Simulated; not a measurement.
Og, configuration [Rn] 5f14 6d10 7s2 7p6 (a chosen configuration; the ground configuration is not known).

Calculated with a radial shooting solver on a logarithmic mesh with Libxc functionals: Dirac Kohn-Sham, PBE, spin-unpolarised, spherical densities, point nucleus.

Energy parts (hartree):
| part | energy |
|---|---|
| total | -55198.5181 |
| kinetic | 88813.0625 |
| electron-nucleus | -162344.8631 |
| Hartree | 19126.5764 |
| exchange-correlation | -793.2938 |

Orbitals (lengths in bohr, moments of r in powers of bohr; r(max) is where P^2 peaks; r(90%) holds 90 % of the orbital's charge):
| orbital | occ. | eigenvalue (hartree) | r(max) | <r^2> | r(90%) |
|---|---|---|---|---|---|
| 1s1/2 | 2 | -8263.611 | 0.004349 | 0.0001120 | 0.0168 |
| 2s1/2 | 2 | -1728.955 | 0.03057 | 0.001580 | 0.0583 |
| 2p1/2 | 2 | -1674.087 | 0.01908 | 0.0009979 | 0.0487 |
| 2p3/2 | 4 | -1124.282 | 0.03247 | 0.002156 | 0.0685 |
| 3s1/2 | 2 | -468.8067 | 0.08947 | 0.01069 | 0.143 |
| 3p1/2 | 2 | -445.3429 | 0.08116 | 0.009312 | 0.136 |
| 3p3/2 | 4 | -310.8743 | 0.1069 | 0.01537 | 0.173 |
| 3d3/2 | 4 | -280.2917 | 0.08038 | 0.01117 | 0.152 |
| 3d5/2 | 6 | -259.3851 | 0.08637 | 0.01266 | 0.161 |
| 4s1/2 | 2 | -137.9749 | 0.1992 | 0.04823 | 0.296 |
| 4p1/2 | 2 | -126.9985 | 0.1940 | 0.04677 | 0.294 |
| 4p3/2 | 4 | -87.98225 | 0.2406 | 0.07071 | 0.359 |
| 4d3/2 | 4 | -72.91478 | 0.2266 | 0.06645 | 0.354 |
| 4d5/2 | 6 | -67.12366 | 0.2378 | 0.07294 | 0.371 |
| 4f5/2 | 6 | -47.44203 | 0.1929 | 0.06129 | 0.350 |
| 4f7/2 | 8 | -45.70918 | 0.1976 | 0.06409 | 0.357 |
| 5s1/2 | 2 | -38.16814 | 0.3948 | 0.1833 | 0.569 |
| 5p1/2 | 2 | -33.27158 | 0.3981 | 0.1896 | 0.582 |
| 5p3/2 | 4 | -21.66096 | 0.4834 | 0.2807 | 0.707 |
| 5d3/2 | 4 | -15.13321 | 0.4952 | 0.3090 | 0.750 |
| 5d5/2 | 6 | -13.58856 | 0.5175 | 0.3386 | 0.785 |
| 6s1/2 | 2 | -8.18281 | 0.7641 | 0.7105 | 1.12 |
| 6p1/2 | 2 | -6.31368 | 0.7966 | 0.7937 | 1.19 |
| 5f5/2 | 6 | -5.75337 | 0.5420 | 0.4242 | 0.902 |
| 5f7/2 | 8 | -5.39442 | 0.5534 | 0.4441 | 0.923 |
| 6p3/2 | 4 | -3.53783 | 0.9838 | 1.246 | 1.49 |
| 6d3/2 | 4 | -1.43156 | 1.119 | 1.807 | 1.83 |
| 6d5/2 | 6 | -1.17722 | 1.181 | 2.052 | 1.96 |
| 7s1/2 | 2 | -1.02112 | 1.611 | 3.574 | 2.55 |
| 7p1/2 | 2 | -0.54145 | 1.806 | 4.912 | 3.04 |
| 7p3/2 | 4 | -0.20079 | 2.462 | 10.21 | 4.46 |

The highest occupied level is 7p3/2 at -5.464 eV. Summed over all electrons, <r^2> = 98.87 bohr^2, which gives a Langevin (diamagnetic) susceptibility term of -78.3 x 10^-6 cm^3/mol. The density falls to 0.001 e/bohr^3 at r = 4.87 bohr.

Timing: the run behind this took 0.31 s of wall time on one thread of Arm Neoverse N1. The host was shared with other jobs, which can slow a run.
